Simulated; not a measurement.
Exchange energies: the exact (Fock) value of the Kohn-Sham orbitals and density-functional approximations, in hartree. Species: Zn2+ [Ar] 3d10; Ca2+ [Ar]; Rn [Rn]; Cr+ [Ar] 3d5. All-electron calculation, non-relativistic Kohn-Sham, PBE, spin-polarised, spherical densities, point nucleus. Program: a radial shooting solver on a logarithmic mesh with Libxc functionals. Every spin shell is full or empty, so the densities are truly spherical. Functionals are evaluated on that one density, not self-consistently.

[
 {"functional": "exact", "Zn2+": "-69.1549", "Ca2+": "-34.9360", "Rn": "-387.363", "Cr+": "-47.5466"},
 {"functional": "LDA", "Zn2+": "-65.168", "Ca2+": "-32.337", "Rn": "-372.95", "Cr+": "-44.438"},
 {"functional": "B88", "Zn2+": "-69.372", "Ca2+": "-34.923", "Rn": "-387.44", "Cr+": "-47.658"},
 {"functional": "PBE", "Zn2+": "-69.029", "Ca2+": "-34.737", "Rn": "-385.89", "Cr+": "-47.415"},
 {"functional": "revPBE", "Zn2+": "-69.189", "Ca2+": "-34.862", "Rn": "-386.20", "Cr+": "-47.553"},
 {"functional": "PW86", "Zn2+": "-69.423", "Ca2+": "-35.059", "Rn": "-385.61", "Cr+": "-47.781"},
 {"functional": "OPTX", "Zn2+": "-69.823", "Ca2+": "-34.986", "Rn": "-394.83", "Cr+": "-47.835"},
 {"functional": "SOGGA", "Zn2+": "-67.437", "Ca2+": "-33.763", "Rn": "-380.42", "Cr+": "-46.197"},
 {"functional": "B86b", "Zn2+": "-69.381", "Ca2+": "-34.945", "Rn": "-387.18", "Cr+": "-47.680"},
 {"functional": "G96", "Zn2+": "-69.533", "Ca2+": "-34.970", "Rn": "-389.02", "Cr+": "-47.742"},
 {"functional": "APBE", "Zn2+": "-69.651", "Ca2+": "-35.111", "Rn": "-388.10", "Cr+": "-47.888"},
 {"functional": "TPSS", "Zn2+": "-69.312", "Ca2+": "-34.982", "Rn": "-385.49", "Cr+": "-47.679"},
 {"functional": "revTPSS", "Zn2+": "-68.802", "Ca2+": "-34.735", "Rn": "-383.74", "Cr+": "-47.329"},
 {"functional": "r2SCAN", "Zn2+": "-69.265", "Ca2+": "-34.938", "Rn": "-386.50", "Cr+": "-47.615"},
 {"functional": "TASK", "Zn2+": "-67.457", "Ca2+": "-33.924", "Rn": "-380.42", "Cr+": "-46.262"},
 {"functional": "MVS", "Zn2+": "-69.276", "Ca2+": "-34.875", "Rn": "-387.52", "Cr+": "-47.569"}
]

Run times: 4 timed runs behind this needed 0.12 to 0.27 s of wall time each, on one thread (processor not recorded).
